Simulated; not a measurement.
Species: Rf VII. Configuration: [Rn] 5f10 7p2 (not the ground configuration). Method: Dirac Kohn-Sham, PBE, spin-unpolarised, spherical densities, finite nucleus; open shells fill j = l - 1/2 first; Fermi nuclear charge, rms radius 5.95 fm (estimated from 0.836 A^(1/3) + 0.57 fm); computed with a radial shooting solver on a logarithmic mesh with Libxc functionals.

Unscreened Slater integrals over Kohn-Sham orbitals (cm^-1). Large and small components are both included. Empty in this configuration: 7p3/2.

F0(7p1/2,7p1/2): 81475
F0(7p1/2,6p3/2): 96839
G2(7p1/2,6p3/2): 10015
F0(7p1/2,5f7/2): 103130
G4(7p1/2,5f7/2): 5910.5
F0(7p1/2,5f5/2): 103350
G2(7p1/2,5f5/2): 6196.7
F0(7p1/2,7p3/2): 76452
G2(7p1/2,7p3/2): 38500
F0(6p3/2,6p3/2): 145620
F2(6p3/2,6p3/2): 80456
F0(6p3/2,5f7/2): 168940
F2(6p3/2,5f7/2): 70183
G2(6p3/2,5f7/2): 35217
G4(6p3/2,5f7/2): 28051
F0(6p3/2,5f5/2): 169700
F2(6p3/2,5f5/2): 69306
G2(6p3/2,5f5/2): 33449
G4(6p3/2,5f5/2): 26869
F0(6p3/2,7p3/2): 88112
F2(6p3/2,7p3/2): 29400
G0(6p3/2,7p3/2): 5275.6
G2(6p3/2,7p3/2): 7718.7
F0(5f7/2,5f7/2): 229650
F2(5f7/2,5f7/2): 117150
F4(5f7/2,5f7/2): 77891
F6(5f7/2,5f7/2): 57759
F0(5f7/2,5f5/2): 231980
F2(5f7/2,5f5/2): 118270
F4(5f7/2,5f5/2): 78635
G2(5f7/2,5f5/2): 118010
G4(5f7/2,5f5/2): 78489
G6(5f7/2,5f5/2): 58212
F0(5f7/2,7p3/2): 93252
F2(5f7/2,7p3/2): 20023
G2(5f7/2,7p3/2): 5086.8
G4(5f7/2,7p3/2): 4773.8
F0(5f5/2,5f5/2): 234390
F2(5f5/2,5f5/2): 119510
F4(5f5/2,5f5/2): 79488
F0(5f5/2,7p3/2): 93433
F2(5f5/2,7p3/2): 19656
G2(5f5/2,7p3/2): 4956.3
G4(5f5/2,7p3/2): 4655.4
F0(7p3/2,7p3/2): 72634
F2(7p3/2,7p3/2): 40367

The calculation behind this took 0.2 s of wall time on one thread (processor not recorded).
